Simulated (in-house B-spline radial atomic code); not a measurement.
Settings and results of a run for the lawrencium ion Lr⁴⁺. Computed with a radial B-spline atomic code at the basis-set limit: Dirac-Kohn-Sham BP86, spherical fractional occupations, Fermi nucleus of rms radius 5.94651 fm.

Command:
```bash
python run_scf.py task.json out
```
Settings (nuclear radius in fm, mass in u):
```
Z                103
configuration    [Rn] 5f13
hamiltonian      dirac
method           b88,p86
spin_polarised   False
nucleus          fermi
rms_radius       5.94651
atomic_mass      266.11987
speed_of_light   137.035999084
```

Output (hartree, bohr):
```
 radial grid: 72 intervals, B-splines of order 8, outer radius 40.8511 bohr

 iter        energy (Eh)    residual
    1      -37713.727037    2.48e+00
    2      -37719.242858    5.50e-01
    3      -37726.424733    1.45e-01
    4      -37726.652009    4.18e-02
    5      -37726.670573    1.58e-02
    6      -37726.674585    7.95e-03
    7      -37726.676205    2.16e-03
    8      -37726.676344    1.24e-04
    9      -37726.676345    5.66e-06
   10      -37726.676345    6.79e-08

 total energy                    -37726.67634
 kinetic                           49652.4511
 electron-nucleus                -100450.7712
 Hartree                           13668.0256
 exchange-correlation               -596.3818

 first-order corrections (not in the total)
   Gaunt                            64.0804
   retardation                      -6.6423
   frequency dependence             -1.7186
   self-energy                      56.6843
   Uehling                         -17.1370
   Wichmann-Kroll                    1.0210
   recoil                            0.0411

 orbital      occ     eigenvalue          <r>       <r^2>       <1/r>     <1/r^3>       <r^4>       r_max    small
 1s1/2      2.000     -5634.0291    0.0114338 0.000187106     152.557           - 1.04723e-07    0.006497  1.67e-01
 2s1/2      2.000     -1101.9442    0.0470415  0.00269946     39.7223           - 1.33126e-05     0.04045  4.03e-02
 2p1/2      2.000     -1069.0186    0.0373233  0.00179944     39.8779           - 7.26825e-06     0.02771  4.06e-02
 2p3/2      4.000      -817.9449    0.0491765  0.00295213     26.0133     53719.9 1.71971e-05      0.0382  3.25e-02
 3s1/2      2.000      -288.9745     0.123351   0.0175947     14.2141           - 0.000473601      0.1151  1.40e-02
 3p1/2      2.000      -273.3864     0.114902    0.015565     14.1638           - 0.000390769      0.1056  1.41e-02
 3p3/2      4.000      -213.8601     0.136056   0.0215626     10.4754     14022.3 0.000728581      0.1261  1.16e-02
 3d3/2      4.000      -189.3577     0.116518   0.0159423     10.3788     2523.23 0.000447388     0.09607  1.15e-02
 3d5/2      6.000      -178.2023     0.122524   0.0175005     9.73513     1800.66 0.000529266      0.1013  1.10e-02
 4s1/2      2.000       -79.4266     0.265586   0.0798356     6.09161           -  0.00911751       0.255  5.32e-03
 4p1/2      2.000       -72.0543     0.261973   0.0783405     5.99265           -  0.00898347      0.2498  5.23e-03
 4p3/2      4.000       -55.6827     0.301768    0.103478      4.7327     3937.05   0.0155128      0.2882  4.30e-03
 4d3/2      4.000       -44.0837     0.294663    0.100011     4.56168     681.386   0.0152658      0.2746  4.08e-03
 4d5/2      6.000       -41.2313     0.305852    0.107515     4.33399     470.898   0.0175699       0.285  3.87e-03
 5s1/2      2.000       -19.8196     0.535839    0.321325     2.78141           -    0.143978      0.5155  1.89e-03
 5p1/2      2.000       -16.7040     0.549685     0.33967     2.67224           -    0.163523      0.5242  1.79e-03
 5p3/2      4.000       -12.3488     0.632279    0.448966     2.18502     1039.64    0.286324      0.5996  1.43e-03
 4f5/2      6.000       -25.9526     0.287244   0.0956887     4.10346       123.9   0.0157386      0.2364  3.53e-03
 4f7/2      8.000       -25.1464     0.292547   0.0991002     4.01812     113.983   0.0168143      0.2409  3.44e-03
 5d3/2      4.000        -7.7917     0.685295    0.533292     1.96838     156.325    0.424546      0.6304  1.20e-03
 5d5/2      6.000        -7.1522     0.712797     0.57693     1.87512     105.691    0.498188      0.6534  1.12e-03
 6s1/2      2.000        -4.1378      1.16055     1.50275     1.17151           -     3.21494       1.068  4.77e-04
 6p1/2      2.000        -3.1634      1.27062     1.80928     1.05548           -     4.77306       1.146  3.95e-04
 6p3/2      4.000        -2.4291      1.50784     2.54324    0.855736         165      9.4151       1.352  2.78e-04
 5f5/2      5.571        -2.0695     0.940553     1.05514     1.40164     16.5741     2.10068      0.7515  6.66e-04
 5f7/2      7.429        -1.9666     0.967123      1.1177     1.36192     14.8098     2.37704      0.7672  6.34e-04
```

Cost of the run: 2.7 s on 1 thread of Arm Neoverse V1 (shared host).

For the Dirac Hamiltonian the kinetic term is c α·p + (β - 1)c².
